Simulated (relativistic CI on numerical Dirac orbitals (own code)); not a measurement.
# Energy levels of Cf78+

Method of calculation: Dirac-Coulomb-Breit CI, orbitals from a KLI potential per configuration, model QED (radiative potential, 1s self-energy scaled to tabulated hydrogen-like ionisation energies), unscaled Slater integrals (own radial code, finite nucleus).

Configuration list (outside the closed core [Ne]): 3s2 3p6 3d2, 3s2 3p5 3d3, 3s 3p6 3d3, 3s2 3p6 3d 4s, 3s2 3p6 3d 4p, 3s2 3p6 3d 4d, 3s2 3p5 3d2 4s, 3s2 3p6 3d 4f, 3s2 3p5 3d2 4p, 3s2 3p6 4s2, 3s2 3p5 3d2 4d, 3s2 3p6 4s 4p, 3s 3p6 3d2 4s, 3s2 3p6 3d 5s, 3s 3p6 3d2 4p, 3s2 3p6 3d 5p, 3s2 3p6 4p 4d, 3s2 3p6 3d 5d, 3s2 3p6 3d 5f, 3s2 3p6 3d 5g, 3s 3p6 3d 4s 4p, 3p6 3d4, 3p5 3d5, 3p5 3d4 4s, 3p6 3d3 4s, 3p5 3d3 4s2, 3s2 3p6 4s 4d, 3s2 3p5 4s2 4d, 3s2 3p6 4p2, 3s2 3p5 4s 4p2, 3s 3p6 3d 4s2, 3s 3p6 4s2 4p, 3s 3p6 4s2 4d. Double excitations out of closed p, d and f shells are left out; levels of such configurations are missing from the list, as are those of other unlisted configurations, and high levels can miss mixing partners. These lack a partner that the ground configuration has and come out too high: 3s2 3p5 3d2 4p, 3s2 3p5 3d2 4d.

The lowest level is 3s2 3p6 3d2 3F_2, with 70 % of that term; Hund's rules for 3s2 3p6 3d2 give 3F with J = 2, in agreement.

```
No.  Configuration  Term  J   E (eV)    %  Next component (%)
  1    3s2 3p6 3d2    3F  2    0.000   70               26 1D
  2    3s2 3p6 3d2    3P  0   36.671   64               36 1S
  3    3s2 3p6 3d2    3F  3  275.045  100                    
  4    3s2 3p6 3d2    3P  2  290.200   50               26 1D
  5    3s2 3p6 3d2    1G  4  294.692   77               23 3F
  6    3s2 3p6 3d2    3P  1  298.771  100                    
  7    3p5 3d3(2D)   3D°  2  399.365   28              16 5F°
  8    3p5 3d3(2D)   3P°  1  409.936   24              23 3D°
  9    3p5 3d3(2D)   3F°  3  413.328   26              19 3G°
 10    3p5 3d3(2D)   3P°  0  413.420   51              40 5D°
 11    3s2 3p6 3d2    3F  4  561.340   77               23 1G
 12    3s2 3p6 3d2    1D  2  575.113   48               46 3P
 13    3s2 3p6 3d2    1S  0  610.599   64               36 3P
 14    3p5 3d3(4F)   5F°  3  660.047   38              23 3D°
 15    3p5 3d3(4F)   5G°  4  667.833   33              23 3F°
 16    3p5 3d3(2P)   3P°  2  670.696   22              22 5S°
 17    3p5 3d3(4F)   5D°  2  676.728   40              24 3F°
 18    3p5 3d3(2G)   3H°  6  676.960   41              27 3I°
 19    3p5 3d3(4F)   5D°  1  677.985   39              34 3D°
 20    3p5 3d3(2F)   3G°  5  678.478   34              33 3H°
 21    3p5 3d3(4F)   3G°  3  681.124   42              18 3F°
 22    3p5 3d3(4F)   5D°  0  681.501   41              39 3P°
 23    3p5 3d3(2G)   3F°  4  681.549   26              25 3H°
 24    3p5 3d3(4F)   3G°  4  690.379   37              24 3F°
 25    3p5 3d3(4P)   3D°  2  693.906   34              24 5D°
 26    3p5 3d3(2P)   3S°  1  695.594   32              25 3P°
 27    3p5 3d3(2G)   3G°  3  696.634   27              25 3F°
 28    3p5 3d3(2G)   1H°  5  700.986   33              31 3G°
 29    3p5 3d3(2D)   3F°  4  722.139   47              19 5D°
 30    3p5 3d3(2D)   3P°  2  728.292   27              23 3D°
```

Energies count from the lowest computed level; ° marks odd parity. Percentages are summed over parent terms; the parents shown are those of the largest component, closed shells are left out there.

The mean weight of the leading LS term, summed over parents, in these 30 levels is 46 %, and that of the leading jj configuration (from the same eigenvectors) 100 %, so jj coupling describes them better and the LS labels are nominal.

At this charge energies of transitions that change n are usually good to better than 1 %, and those within a shell (Δn = 0) to a few per cent.

LS names give the leading component of a level, which can be under half, so a name can repeat, a term be missing and a line seem to break the LS rules.

Cost: the run behind this needed 2.8 s (wall time) on one thread of Arm Neoverse V2. The host was shared, so the time is rough.
